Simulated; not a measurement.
# A basis-limit estimate, worked out

An elementary step of CH₅ClOSi, closed shell (CH₅ClOSi ([CH3][O][SiH2][Cl]) → CH₄OSi ([CH2]1[O][SiH2]1) + HCl; Si–Cl, C–H broken or loosened, Si–C, Cl–H formed or tightened). “Start” and “end” are the PBE0-D4/def2-TZVP structures reached by relaxing down either side of its saddle point, with the molecules still in contact.

Program: an electronic-structure code. Basis: def2-TZVPP and def2-QZVPP. Cores are frozen in the correlated methods.

Energies in eV:

| quantity | end | start |
| --- | --- | --- |
| Hartree–Fock, triple zeta (X = 3) | -23513.75756 | -23517.14411 |
| Hartree–Fock, quadruple zeta (X = 4) | -23514.51874 | -23517.90586 |
| MP2 correlation, X = 3 | -20.07343 | -19.66739 |
| MP2 correlation, X = 4 | -21.68215 | -21.30071 |
| CCSD(T) correlation, X = 3 | -22.11500 | -21.66582 |

(1) Work out the step energy at the basis limit: extrapolate Hartree–Fock as E(X) = E∞ + A exp(−7.88 √X) and the MP2 correlation as E(X) = E∞ + B X^−2.97 (the exponents that Neese and Valeev fitted for def2-TZVPP and QZVPP), then add CCSD(T) − MP2 in triple zeta.

The T1 diagnostic stays at or below 0.013.

## Answers

(1) Each step is linear, so take the differences first (end − start): Hartree–Fock 3.38655 (X = 3) and 3.38712 (X = 4); MP2 correlation -0.40604 and -0.38144; CCSD(T) correlation -0.44918.
Two points give E∞ = E(4) + w [E(4) − E(3)], with w = 1/(exp(7.88 (2 − √3)) − 1) = 0.1377 for Hartree–Fock and w = 1/((4/3)^2.97 − 1) = 0.7407 for the correlation.
Hartree–Fock: 3.38712 + 0.1377 × 0.00057 = 3.3872 eV.
MP2 correlation: -0.38144 + 0.7407 × 0.02460 = -0.3632 eV.
CCSD(T) − MP2: -0.44918 − (-0.40604) = -0.0431 eV.
Sum: 3.3872 + (-0.3632) + (-0.0431) = 2.9809 eV, or 68.74 kcal/mol. Plain CCSD(T) in triple zeta gives 2.9374 eV, so the larger basis shifts the result by 0.0435 eV.

Labels in which every atom is bracketed show which atoms are joined, not bond orders.

For scale, one of the runs: CCSD(T)/def2-TZVPP, 216 basis functions, launched by `dft run in.yaml --threads 4 --pin off --events-out ev --progress --plain --max-ram 9574MiB`. The run took 52 s on 4 CPU threads of an Arm Neoverse V2 (shared host), with 3.1 GiB of host memory at its peak.
